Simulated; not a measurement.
Relaxation of a periodic cell of 24 atoms, H$_{16}$CO$_{7}$ (contents 6 H2O + 1 CH3OH, density as packed 0.94 g/cm³ with natural masses), to a largest force component of 0.3 eV/Å in at most 15 steps.

All numbers below come from DFT PBE-D3(BJ), scalar-relativistic, plane waves, PAW. Settings: accuracy low, cutoff 420 eV, k mesh 1x1x1, fermi-dirac smearing 0.05 eV, no spin polarisation.

```xyz
24
Lattice="6.2743 0.0000 0.0000 0.0000 6.2743 0.0000 0.0000 0.0000 6.2743" Properties=species:S:1:pos:R:3
O 4.846 4.964 4.792
H 5.580 4.366 4.587
H 4.859 5.607 4.069
O 1.847 4.507 0.377
H 2.610 5.103 0.384
H 1.369 4.730 1.190
O 2.212 5.889 3.903
H 2.190 6.684 3.351
H 2.272 5.162 3.266
O 3.242 1.383 1.054
H 4.098 1.190 0.645
H 2.693 0.620 0.822
O -0.097 2.411 0.674
H 0.243 1.509 0.585
H 0.027 2.797 -0.206
O 2.638 2.875 3.735
H 2.578 3.476 4.492
H 1.912 3.153 3.157
C 5.093 2.652 4.616
O 6.278 1.865 4.612
H 4.263 1.954 4.715
H 7.029 2.472 4.524
H 5.062 3.352 5.460
H 4.965 3.216 3.685
```

**Question.** Where does it end, and by what steps?

**Answer.** It did not converge within its limit. Limits of this set-up: coarse k mesh, low accuracy level. After 14 steps the energy has fallen by 4.909 eV; O16 moved furthest, 1.41 Å.

```
step  energy less start (eV)  largest force component (eV/Å)  accepted
   0                  0.0000                           2.450       yes
   1                 -1.4007                           0.786       yes
   2                 -1.9875                           2.601       yes
   3                 -2.4375                           3.358       yes
   4                 -2.8964                           2.310       yes
   5                 -3.3122                           0.911       yes
   6                 -3.6160                           0.915       yes
   7                 -3.9067                           0.925       yes
   8                 -4.1431                           0.755       yes
   9                 -4.3139                           0.816       yes
  10                 -4.4802                           0.501       yes
  11                 -4.6192                           0.553       yes
  12                 -4.7297                           0.428       yes
  13                 -4.8093                           0.712       yes
  14                 -4.9089                           0.510       yes
```

```xyz
24
Lattice="6.2743 0.0000 0.0000 0.0000 6.2743 0.0000 0.0000 0.0000 6.2743" Properties=species:S:1:pos:R:3
O 4.906 5.347 4.788
H 5.651 4.737 4.648
H 5.338 6.245 4.856
O 2.753 4.190 0.130
H 3.478 4.775 -0.228
H 2.559 4.573 1.022
O 2.604 5.471 2.811
H 2.796 6.279 2.263
H 3.407 5.387 3.378
O 3.353 1.179 1.103
H 4.251 1.555 1.286
H 2.882 1.926 0.666
O -0.388 2.337 1.207
H 0.274 1.766 1.644
H -0.362 2.055 0.250
O 1.368 3.289 4.197
H 1.787 3.671 5.023
H 1.537 3.969 3.506
C 4.571 2.244 4.253
O 5.712 1.616 4.860
H 3.751 1.517 4.212
H 6.513 2.127 4.531
H 4.249 3.107 4.851
H 4.819 2.576 3.233
```

Run time: 20 s on 1 thread of Intel(R) Xeon(R) Platinum 8488C (Sapphire Rapids) (shared host), peak memory 0.41 GiB.
